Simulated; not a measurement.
Program: an electronic-structure code.

The input (input.yaml):

```yaml
crystal:
  periodic: [false, false, false]
  atoms:
    - { symbol: "N", position_ang: [-1.4681, -0.4413, 1.4109] }
    - { symbol: Si, position_ang: [-0.3145, -0.0401, 0.2199] }
    - { symbol: Si, position_ang: [0.5862, -1.9249, -0.7797] }
    - { symbol: Si, position_ang: [1.6191, 1.0775, 1.0809] }
    - { symbol: C, position_ang: [-0.9562, 1.0183, -1.165] }
    - { symbol: F, position_ang: [-2.0993, 0.4752, -1.6354] }
    - { symbol: H, position_ang: [-1.8855, 0.4608, 1.7932] }
    - { symbol: H, position_ang: [-2.2631, -0.8555, 0.9443] }
    - { symbol: H, position_ang: [1.5728, -1.4886, -1.7873] }
    - { symbol: H, position_ang: [1.3538, -2.7343, 0.2668] }
    - { symbol: H, position_ang: [-0.4581, -2.7636, -1.3541] }
    - { symbol: H, position_ang: [2.5016, 1.3985, -0.0055] }
    - { symbol: H, position_ang: [1.0469, 2.369, 1.688] }
    - { symbol: H, position_ang: [2.2134, 0.2513, 2.1226] }
    - { symbol: H, position_ang: [-0.2578, 1.1129, -1.9763] }
    - { symbol: H, position_ang: [-1.2142, 2.0623, -0.7788] }
magnetization:
  spin_polarized: true
  initial_magnetization: 1
basis:
  gaussian: { orbitals: def2-SVP }
hamiltonian:
  xc: pbe
  dispersion: d4
neb:
  order_check: false
  images: 9
  f_tol: 0.03
  max_iterations: 8
  initial_path: idpp
  final_atoms:
    - { symbol: "N", position_ang: [-1.4681, -0.4413, 1.4109] }
    - { symbol: Si, position_ang: [-0.3145, -0.0401, 0.2199] }
    - { symbol: Si, position_ang: [0.5862, -1.9249, -0.7797] }
    - { symbol: Si, position_ang: [1.6191, 1.0775, 1.0809] }
    - { symbol: C, position_ang: [-0.9562, 1.0183, -1.165] }
    - { symbol: F, position_ang: [-2.0993, 0.4752, -1.6354] }
    - { symbol: H, position_ang: [-1.05339, -0.2259, 2.36786] }
    - { symbol: H, position_ang: [-1.54445, -1.44857, 1.44061] }
    - { symbol: H, position_ang: [1.5728, -1.4886, -1.7873] }
    - { symbol: H, position_ang: [1.3538, -2.7343, 0.2668] }
    - { symbol: H, position_ang: [-0.4581, -2.7636, -1.3541] }
    - { symbol: H, position_ang: [2.5016, 1.3985, -0.0055] }
    - { symbol: H, position_ang: [1.0469, 2.369, 1.688] }
    - { symbol: H, position_ang: [2.2134, 0.2513, 2.1226] }
    - { symbol: H, position_ang: [-0.2578, 1.1129, -1.9763] }
    - { symbol: H, position_ang: [-1.2142, 2.0623, -0.7788] }
```

Command:

```bash
$ dft run input.yaml --threads 2 --pin off --max-ram 3072MiB --backend cpu --events-out ev --progress --plain --runs-dir out
```

Problem. What happens when this is run?

Solution. The program refused the input.

```
Error: a molecule whose nuclei and cores have a total charge of 74 cannot have a net charge of 0 together with 1 unpaired electrons
```

Timing: the PBE-D4/def2-SVP path search behind this (16 atoms in its input) lasted 0.04 s of wall time on 2 threads of Intel Xeon Platinum 8259CL (Skylake/Cascade Lake), with a peak memory of 0.053 GiB. The host was shared with other jobs. The program was a development build.
